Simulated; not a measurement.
`BO[SiH2][SiH3]`. Charge 0, multiplicity 1.

```xyz
11

B    -2.376   -0.309    0.032
O    -1.115   -0.741    0.223
Si    0.282   -0.522   -0.655
Si    1.818    0.676    0.644
H    -2.646    0.356   -0.935
H    -3.203   -0.607    0.848
H     0.807   -1.871   -0.990
H    -0.031    0.202   -1.918
H     2.135   -0.061    1.895
H     1.260    2.010    0.994
H     3.070    0.866   -0.138
```

(1) List the harmonic frequencies (cm⁻¹, unscaled) at PBE0-D4/def2-TZVP. (Estimate.)

(2) Is this a minimum?

(3) Give the ideal-gas thermochemistry at 298.15 K and 1 bar (rigid rotor, harmonic oscillator; point group C1, symmetry number 1).

(4) And at 400, 500, 600, 800 and 1000 K?

(5) Rotational constants (cm⁻¹)?

## Answers

(1) Computed: 51, 97, 140, 208, 289, 356, 414, 517, 609, 737, 749, 827, 892, 933, 935, 947, 1019, 1057, 1226, 1389, 2204, 2216, 2223, 2228, 2234, 2535, 2632.

(2) Yes, all 27 modes are real.

(3) Zero-point energy 177.4 kJ/mol; H(298) − E = 199.9 kJ/mol; entropy 356.0 J/(mol·K), of which translation 165.0, rotation 110.9, vibration 80.2; G(298) − E = 93.7 kJ/mol. Modes under 100 cm⁻¹ are hindered rotations or soft bends, so the harmonic entropy is rough.

(4) 
| T (K) | H − E (kJ/mol) | S (J/mol/K) | G − E (kJ/mol) |
| --- | --- | --- | --- |
| 400 | 212.8 | 393.1 | 55.6 |
| 500 | 227.5 | 425.9 | 14.6 |
| 600 | 243.8 | 455.6 | -29.5 |
| 800 | 280.3 | 507.9 | -126.0 |
| 1000 | 320.6 | 552.8 | -232.2 |

(5) 0.3354, 0.06996, 0.06273.

Wall-clock times of runs on this molecule (11 atoms): PBE0-D4/def2-TZVP relaxation, 91 s; PBE0-D4/def2-TZVP vibrational analysis, 5.5 min. They ran on 2 threads of Arm Neoverse N1. The hosts were shared with other jobs. The program was a development build.
